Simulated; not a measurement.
Xe3+, configuration [Kr] 4d10 5s2 5p3. All-electron calculation, scalar-relativistic Kohn-Sham, r2SCAN, spin-unpolarised, spherical densities, finite nucleus; meta-GGA in the generalised Kohn-Sham scheme; Fermi nuclear charge, rms radius 4.7859 fm. Program: a radial shooting solver on a logarithmic mesh with Libxc functionals.

Unscreened Slater integrals over Kohn-Sham orbitals (cm^-1). Empty in this configuration: 5d.

| integral | value |
|---|---|
| F0(5p,5p) | 98373 |
| F2(5p,5p) | 53700 |
| F0(5p,5s) | 104400 |
| G1(5p,5s) | 70489 |
| F0(5p,4d) | 121980 |
| F2(5p,4d) | 35382 |
| G1(5p,4d) | 10852 |
| G3(5p,4d) | 10277 |
| F0(5p,4p) | 123850 |
| F2(5p,4p) | 31115 |
| G0(5p,4p) | 6122.2 |
| G2(5p,4p) | 7920.5 |
| F0(5p,5d) | 82585 |
| F2(5p,5d) | 41268 |
| G1(5p,5d) | 47987 |
| G3(5p,5d) | 30129 |
| F0(5s,5s) | 112180 |
| F0(5s,4d) | 136570 |
| G2(5s,4d) | 16456 |
| F0(5s,4p) | 139080 |
| G1(5s,4p) | 10123 |
| F0(5s,5d) | 85603 |
| G2(5s,5d) | 30704 |
| F0(4d,4d) | 226940 |
| F2(4d,4d) | 115390 |
| F4(4d,4d) | 76814 |
| F0(4d,4p) | 240930 |
| F2(4d,4p) | 123180 |
| G1(4d,4p) | 156770 |
| G3(4d,4p) | 97483 |
| F0(4d,5d) | 94441 |
| F2(4d,5d) | 20097 |
| F4(4d,5d) | 8730.4 |
| G0(4d,5d) | 4895.5 |
| G2(4d,5d) | 5847.9 |
| G4(4d,5d) | 4774.6 |
| F0(4p,4p) | 257960 |
| F2(4p,4p) | 135790 |
| F0(4p,5d) | 95545 |
| F2(4p,5d) | 17712 |
| G1(4p,5d) | 6528.1 |
| G3(4p,5d) | 5123.3 |
| F0(5d,5d) | 73280 |
| F2(5d,5d) | 39174 |
| F4(5d,5d) | 26365 |

Derived for the open shells (J is the average intra-shell exchange parameter used in DFT+U). 5p: J = F2/5 = 10740 cm^-1.

Timing: the calculation behind this took 0.1 s of wall time on one thread (processor not recorded).
